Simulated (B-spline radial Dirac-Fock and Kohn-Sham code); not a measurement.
The computed values come from a B-spline atomic structure program: Dirac-Fock ΔSCF + Breit + QED. Free neutral atoms.

Question: Order these X-ray lines by photon energy, lowest first.
A. Cm Kα1
B. At Kα2
C. Pt Kβ2''
D. Po Kα1
E. Md Kα2
F. Ra Kβ2''

Answer: C (77774.9 eV), B (78942.2 eV), D (79284.7 eV), F (102844.6 eV), A (109259.8 eV), E (118083.8 eV).
